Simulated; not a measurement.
Results of a calculation; reference values are marked as such.
The roentgenium ion Rg0.3+, configuration [Xe] 4f(up 7, down 6.7) 5d10 5f14 6s2 6p6 6d10 7s1 (fractional occupations, a model configuration). Level of theory: scalar-relativistic Kohn-Sham, r2SCAN, spin-polarised, spherical densities, finite nucleus; open shells are filled with parallel spins first (spin-orbit coupling, left out, can overturn this in heavy ions); meta-GGA in the generalised Kohn-Sham scheme; Fermi nuclear charge, rms radius 6.05 fm (estimated from 0.836 A^(1/3) + 0.57 fm) (a radial shooting solver on a logarithmic mesh with Libxc functionals). Some entries of the table are withheld. Estimate them.

orbital,occ.,eigenvalue (hartree),<1/r> (bohr^-1),<r> (bohr)
1s up,1,-6897.217,182.7,0.009981
1s down,1,-6897.216,182.7,0.009981
2s up,1,-1399.662,43.18,0.04189
2s down,1,-1399.662,43.18,0.04189
2p up,3,-1058.600,30.99,0.04205
2p down,3,-1058.600,30.99,0.04205
3s up,1,-375.1187,15.42,0.1093
3s down,1,-375.0968,15.43,0.1093
3p up,3,-283.8108,12.13,0.1187
3p down,3,-283.7846,12.13,0.1186
3d up,5,-227.1157,10.92,0.1095
3d down,5,-227.0953,10.92,0.1095
4s up,1,-107.0500,6.743,0.2330
4s down,1,-107.0153,6.742,0.2330
4p up,3,-77.40782,5.518,0.2606
4p down,3,-77.37662,5.518,0.2606
4d up,5,-55.72738,4.935,0.2692
4d down,5,-55.69666,4.935,0.2692
4f up,7,-35.50889,4.573,0.2559
4f down,6.7,-35.47317,4.572,0.2559
5s up,1,-27.49751,3.175,0.4621
5s down,1,-27.48664,3.174,0.4622
5p up,3,-17.71520,2.612,0.5324
5p down,3,-17.70896,2.611,0.5325
5d up,5,-9.82612,2.234,0.6006
5d down,5,-9.82053,2.234,0.6007
6s up,1,-4.85213,1.439,0.9509
6s down,1,-4.84948,1.438,0.9512
5f up,7,-2.56712,1.795,0.7234
5f down,7,-2.56214,1.794,0.7237
6p up,3,(1),1.098,1.197
6p down,3,(2),1.100,1.194
7s up,1,-0.42684,0.5132,2.479
7s down,0,-0.37979,0.5115,2.500
6d up,5,-0.36271,0.7192,1.809
6d down,5,-0.34288,0.7291,1.785

Answer. 
(1) 6p up eigenvalue (hartree): -2.25292
(2) 6p down eigenvalue (hartree): -2.25099

Time and hardware: the run behind this took 0.34 s (wall time) on one thread (processor not recorded).
